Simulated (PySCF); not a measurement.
## AtBr⁺ at MN15

Level: MN15. basis At def2-SVP with ECP60, Br def2-SVP; scalar-relativistic core potentials; PySCF 2.14.

| Quantity | Value |
| --- | --- |
| state | ²Π (doublet), unpaired electrons π ↑ |
| bond length | 2.506 Å |
| harmonic wavenumber | 270 cm⁻¹ |
| force constant | 2.46 mdyn/Å |
| rotational constant Be | 0.04681 cm⁻¹ |
| anharmonicity ωexe | 0.634 cm⁻¹ |
| vibration–rotation constant αe | 0.000129 cm⁻¹ |
| bond order (Mayer) | 1.47 |
| dipole moment (positive dipole points towards Br; it is taken about the centre of mass and depends on that origin) | -0.74 D |

These are scalar-relativistic numbers at best; spin–orbit coupling would shift them, the dissociation energy most. The state is the lowest determinant that a PBE0 search found; another state may lie lower at other levels.
